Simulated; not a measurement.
System: CdI, charge 1, multiplicity 1. SMILES: [I][Cd+]

Atoms: Cd1, I2. Bonds: Cd1-I2.

Optimised bond lengths (Å) and angles (degrees) at several levels: SVWN5/def2-TZVP with the program; PBE/def2-TZVP with the program; wB97X-V/def2-TZVP with the program.

```csv
coordinate,SVWN5/def2-TZVP,PBE/def2-TZVP,wB97X-V/def2-TZVP
Cd1-I2,2.522,2.582,(withheld)
```

### Question
Fill in the missing entries.

### Answer

- Cd1-I2, wB97X-V/def2-TZVP: 2.544
